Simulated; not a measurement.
A CCSD(T) single point on `C[B]1[CH2][GeH]1[Cl]`.

```yaml
crystal:
  periodic: [false, false, false]
  atoms:
    - {symbol: C, position_ang: [-1.377637, 0.791327, -0.786754]}
    - {symbol: B, position_ang: [-0.364307, -0.250799, -0.246397]}
    - {symbol: C, position_ang: [0.899169, -0.872879, -0.642129]}
    - {symbol: Ge, position_ang: [0.502776, -0.421086, 1.537972]}
    - {symbol: Cl, position_ang: [1.177572, 1.387886, 2.517012]}
    - {symbol: H, position_ang: [-1.190892, 1.031956, -1.836913]}
    - {symbol: H, position_ang: [-1.367554, 1.716678, -0.204437]}
    - {symbol: H, position_ang: [-2.394894, 0.392492, -0.714943]}
    - {symbol: H, position_ang: [1.463057, -0.520178, -1.506649]}
    - {symbol: H, position_ang: [1.329390, -1.785014, -0.228932]}
    - {symbol: H, position_ang: [1.388618, -1.527483, 2.132773]}
basis:
  gaussian: {orbitals: def2-TZVPP}
correlation: {method: ccsd_t}
output: {orbitals: {seedname: orbitals}}
```

```sh
$ dft run in.yaml --threads 4 --pin off --events-out ev --progress --plain --max-ram 10444MiB
```

Log, shortened:

```
Functional definition: HF
1592 factors; integrals over basis functions are off by at most 1.1e-3 eV
mean field evaluation 1: about -71801.2020 eV, gradient 4.0e1 eV
mean field evaluation 2: about -71801.3895 eV, gradient 4.0e1 eV
mean field evaluation 4: about -71805.8498 eV, gradient 4.8e0 eV
mean field evaluation 8: about -71805.9445 eV, gradient 4.5e-1 eV
mean field evaluation 16: about -71805.9464 eV, gradient 2.9e-6 eV
mean field -71805.94637262 eV, -2638.8198573751 hartree, gradient 2.9e-6 eV, S^2 0.000000; 0 other end points of the search recorded, 0 dependent functions left out
17 core orbitals not correlated: weight in the atoms' cores, before any rotation towards them, 1.000 or more for the frozen orbitals, at most 0.000 for the correlated occupied ones
reference -71805.94637262 eV, -2638.8198573751 hartree; 19, 19 occupied and 231, 231 virtual orbitals, 1592 factors
second order -24.20968663 eV of doubles, -0.00000000 eV of singles
cycle   1  -24.63654244 eV  change   -4.3e-1 eV  update   1.1e-1
cycle   2  -25.29619901 eV  change   -6.6e-1 eV  update   3.2e-2
cycle   3  -25.40421671 eV  change   -1.1e-1 eV  update   1.6e-2
cycle   4  -25.39255220 eV  change    1.2e-2 eV  update   3.7e-3
cycle   5  -25.39172930 eV  change    8.2e-4 eV  update   1.8e-3
cycle   6  -25.39175049 eV  change   -2.1e-5 eV  update   5.6e-4
cycle   7  -25.39157938 eV  change    1.7e-4 eV  update   2.5e-4
cycle   8  -25.39163042 eV  change   -5.1e-5 eV  update   1.0e-4
cycle   9  -25.39164831 eV  change   -1.8e-5 eV  update   4.1e-5
perturbative correction -1.15711714 eV, -0.0425232707 hartree
Total energy: -71832.49513807 eV, -2639.7955065100 hartree
```

Hardware: 4 threads of an Arm Neoverse V2 on a shared host. Wall time 5 min, peak host memory 6.7 GiB.

MP2 recovers 91.2 % of the CCSD(T) correlation energy and the triples give 4.4 %; T1 = 0.0116.
